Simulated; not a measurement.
Th41+, 49 electrons, occupied as [Kr] 4d10 4f3.

All-electron calculation, scalar-relativistic Kohn-Sham, LDA (Slater exchange, VWN5 correlation), spin-polarised, spherical densities, finite nucleus; open shells are filled with parallel spins first (spin-orbit coupling, left out, can overturn this in heavy ions); Fermi nuclear charge, rms radius 5.7848 fm. Program: a radial shooting solver on a logarithmic mesh with Libxc functionals.

Energy parts (eV):
| part | energy |
|---|---|
| total | -691536.78 |
| kinetic | 809213.47 |
| electron-nucleus | -1658775.38 |
| Hartree | 168089.42 |
| exchange-correlation | -10064.30 |

Orbitals (lengths in bohr, moments of r in powers of bohr; r(90%) holds 90 % of the orbital's charge):
[
 {"orbital": "1s down", "occ.": "1", "eigenvalue (eV)": "-111532.1", "r(90%)": "0.0261", "<r^4>": "2.206e-07", "<1/r>": "117.8"},
 {"orbital": "1s up", "occ.": "1", "eigenvalue (eV)": "-111532.1", "r(90%)": "0.0261", "<r^4>": "2.206e-07", "<1/r>": "117.8"},
 {"orbital": "2s up", "occ.": "1", "eigenvalue (eV)": "-22072.09", "r(90%)": "0.0925", "<r^4>": "0.00003053", "<1/r>": "27.76"},
 {"orbital": "2s down", "occ.": "1", "eigenvalue (eV)": "-22071.78", "r(90%)": "0.0925", "<r^4>": "0.00003053", "<1/r>": "27.76"},
 {"orbital": "2p up", "occ.": "3", "eigenvalue (eV)": "-18768.86", "r(90%)": "0.0897", "<r^4>": "0.00002716", "<1/r>": "23.48"},
 {"orbital": "2p down", "occ.": "3", "eigenvalue (eV)": "-18768.59", "r(90%)": "0.0897", "<r^4>": "0.00002715", "<1/r>": "23.48"},
 {"orbital": "3s up", "occ.": "1", "eigenvalue (eV)": "-6789.784", "r(90%)": "0.223", "<r^4>": "0.001056", "<1/r>": "10.30"},
 {"orbital": "3s down", "occ.": "1", "eigenvalue (eV)": "-6784.743", "r(90%)": "0.223", "<r^4>": "0.001054", "<1/r>": "10.31"},
 {"orbital": "3p up", "occ.": "3", "eigenvalue (eV)": "-5864.220", "r(90%)": "0.232", "<r^4>": "0.001225", "<1/r>": "9.095"},
 {"orbital": "3p down", "occ.": "3", "eigenvalue (eV)": "-5858.986", "r(90%)": "0.232", "<r^4>": "0.001223", "<1/r>": "9.101"},
 {"orbital": "3d up", "occ.": "5", "eigenvalue (eV)": "-5037.605", "r(90%)": "0.218", "<r^4>": "0.0009326", "<1/r>": "8.456"},
 {"orbital": "3d down", "occ.": "5", "eigenvalue (eV)": "-5033.474", "r(90%)": "0.218", "<r^4>": "0.0009299", "<1/r>": "8.461"},
 {"orbital": "4s up", "occ.": "1", "eigenvalue (eV)": "-2819.278", "r(90%)": "0.449", "<r^4>": "0.01772", "<1/r>": "4.751"},
 {"orbital": "4s down", "occ.": "1", "eigenvalue (eV)": "-2812.533", "r(90%)": "0.449", "<r^4>": "0.01777", "<1/r>": "4.745"},
 {"orbital": "4p up", "occ.": "3", "eigenvalue (eV)": "-2494.553", "r(90%)": "0.477", "<r^4>": "0.02248", "<1/r>": "4.273"},
 {"orbital": "4p down", "occ.": "3", "eigenvalue (eV)": "-2488.264", "r(90%)": "0.478", "<r^4>": "0.02256", "<1/r>": "4.267"},
 {"orbital": "4d up", "occ.": "5", "eigenvalue (eV)": "-2171.978", "r(90%)": "0.490", "<r^4>": "0.02452", "<1/r>": "3.950"},
 {"orbital": "4d down", "occ.": "5", "eigenvalue (eV)": "-2165.727", "r(90%)": "0.491", "<r^4>": "0.02463", "<1/r>": "3.944"},
 {"orbital": "4f up", "occ.": "3", "eigenvalue (eV)": "-1856.817", "r(90%)": "0.469", "<r^4>": "0.01986", "<1/r>": "3.688"},
 {"orbital": "4f down", "occ.": "0", "eigenvalue (eV)": "-1849.464", "r(90%)": "0.470", "<r^4>": "0.02002", "<1/r>": "3.684"}
]

The highest occupied level is 4f up at -1856.8 eV. The spin density at the nucleus is -52.44 e/bohr^3 (1s 0.01, 2s -16.09, 3s -99.70, 4s 63.35). Summed over all electrons, <r^2> = 3.092 bohr^2, which gives a Langevin (diamagnetic) susceptibility term of -2.45 x 10^-6 cm^3/mol. The density falls to 0.001 e/bohr^3 at r = 0.97 bohr. Spin moment in Bohr magnetons: 3. For comparison, the ionisation energy in NIST's Atomic Spectra Database is 1910 eV (theoretical). In exact Kohn-Sham theory the highest level is minus the ionisation energy, but local and semilocal functionals leave it too shallow, through self-interaction and a potential that decays too fast; potentials with the right tail come closer.

Time and hardware: the run behind this took 0.2 s on one thread (processor not recorded).
